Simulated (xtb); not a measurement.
xtb input:

```bash
xtb mol.xyz --gfn 2 --ohess tight --chrg 0 --uhf 1
```
mol.xyz:
```
3

Sn     2.05825917     0.51139561    -0.03266356
Sn    -0.52713748     0.50202175    -0.03220391
H     -1.52238956    -0.96772921     0.00380023
```

Question: What final total energy does it print?

Answer: -4.70732 Eh (GFN2-xTB). This is the energy of the H-bridged C2v minimum of doublet Sn2H: during the optimisation the H moves from its terminal starting position to bridge the two Sn atoms.
